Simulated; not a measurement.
Values are calculated unless marked as measured or tabulated.
Neutral einsteinium, configuration [Rn] 5f11 6d1 7s1 (not the ground configuration).

Code: a radial shooting solver on a logarithmic mesh with Libxc functionals. Model: scalar-relativistic Kohn-Sham, PBE, spin-polarised, spherical densities, finite nucleus; open shells are filled with parallel spins first (spin-orbit coupling, left out, can overturn this in heavy ions); Fermi nuclear charge, rms radius 5.85 fm (estimated from 0.836 A^(1/3) + 0.57 fm).

Energy parts (eV):
part                       energy
total                  -919594.33
kinetic                1117473.92
electron-nucleus      -2361233.34
Hartree                 338863.18
exchange-correlation    -14698.10

Orbitals (lengths in bohr, moments of r in powers of bohr; <r^-3> diverges for s and p1/2; r(90%) holds 90 % of the orbital's charge):
| orbital | occ. | eigenvalue (eV) | <r> | <r^-3> | <r^2> | r(90%) |
|---|---|---|---|---|---|---|
| 1s up | 1 | -138986.9 | 0.01220 | - | 0.0002114 | 0.0228 |
| 1s down | 1 | -138986.9 | 0.01220 | - | 0.0002114 | 0.0228 |
| 2s up | 1 | -26747.55 | 0.05115 | - | 0.003125 | 0.0802 |
| 2s down | 1 | -26747.53 | 0.05115 | - | 0.003125 | 0.0802 |
| 2p up | 3 | -21602.57 | 0.04873 | 65330 | 0.002917 | 0.0799 |
| 2p down | 3 | -21602.55 | 0.04873 | 65330 | 0.002917 | 0.0799 |
| 3s up | 1 | -6908.136 | 0.1322 | - | 0.02005 | 0.195 |
| 3s down | 1 | -6907.737 | 0.1322 | - | 0.02005 | 0.195 |
| 3p up | 3 | -5503.565 | 0.1382 | 16310 | 0.02219 | 0.207 |
| 3p down | 3 | -5503.140 | 0.1382 | 16320 | 0.02219 | 0.207 |
| 3d up | 5 | -4418.444 | 0.1262 | 1685 | 0.01861 | 0.195 |
| 3d down | 5 | -4418.106 | 0.1262 | 1686 | 0.01860 | 0.195 |
| 4s up | 1 | -1831.933 | 0.2841 | - | 0.09107 | 0.406 |
| 4s down | 1 | -1831.674 | 0.2841 | - | 0.09107 | 0.406 |
| 4p up | 3 | -1374.408 | 0.3093 | 4460 | 0.1086 | 0.446 |
| 4p down | 3 | -1374.194 | 0.3093 | 4459 | 0.1086 | 0.446 |
| 4d up | 5 | -961.1066 | 0.3197 | 426.0 | 0.1174 | 0.471 |
| 4d down | 5 | -960.8659 | 0.3197 | 426.0 | 0.1174 | 0.471 |
| 4f up | 7 | -540.5181 | 0.3100 | 98.00 | 0.1117 | 0.476 |
| 4f down | 7 | -540.1341 | 0.3100 | 97.99 | 0.1117 | 0.476 |
| 5s up | 1 | -418.5900 | 0.5783 | - | 0.3737 | 0.814 |
| 5s down | 1 | -417.3858 | 0.5777 | - | 0.3730 | 0.814 |
| 5p up | 3 | -272.5624 | 0.6553 | 1139 | 0.4818 | 0.930 |
| 5p down | 3 | -271.0272 | 0.6545 | 1143 | 0.4807 | 0.929 |
| 5d up | 5 | -132.0138 | 0.7581 | 91.05 | 0.6525 | 1.10 |
| 5d down | 5 | -130.2252 | 0.7573 | 91.42 | 0.6514 | 1.10 |
| 6s up | 1 | -58.3119 | 1.276 | - | 1.823 | 1.82 |
| 6s down | 1 | -56.6331 | 1.280 | - | 1.833 | 1.82 |
| 6p up | 3 | -24.8612 | 1.636 | 166.1 | 3.030 | 2.39 |
| 6p down | 3 | -23.4584 | 1.640 | 163.8 | 3.047 | 2.39 |
| 5f up | 7 | -5.0438 | 1.159 | 10.46 | 1.697 | 1.88 |
| 7s up | 1 | -4.4420 | 3.860 | - | 16.97 | 5.72 |
| 5f down | 4 | -3.2444 | 1.171 | 10.37 | 1.745 | 1.91 |
| 7s down | 0 | -3.1737 | 3.866 | - | 17.04 | 5.73 |
| 6d up | 1 | -1.0220 | 4.033 | 2.566 | 21.15 | 6.96 |

The highest occupied level is 6d up at -1.022 eV. The configuration is held as typed, so some empty levels lie below it. The density falls to 0.001 e/bohr^3 at r = 4.93 bohr. The electron density at the nucleus is 1.256e+07 e/bohr^3 (large components only). Summed over all electrons, <r^2> = 92.98 bohr^2, which gives a Langevin (diamagnetic) susceptibility term of -73.6 x 10^-6 cm^3/mol. Spin moment in Bohr magnetons: 5.

The calculation behind this needed 0.43 s on one thread (processor not recorded).
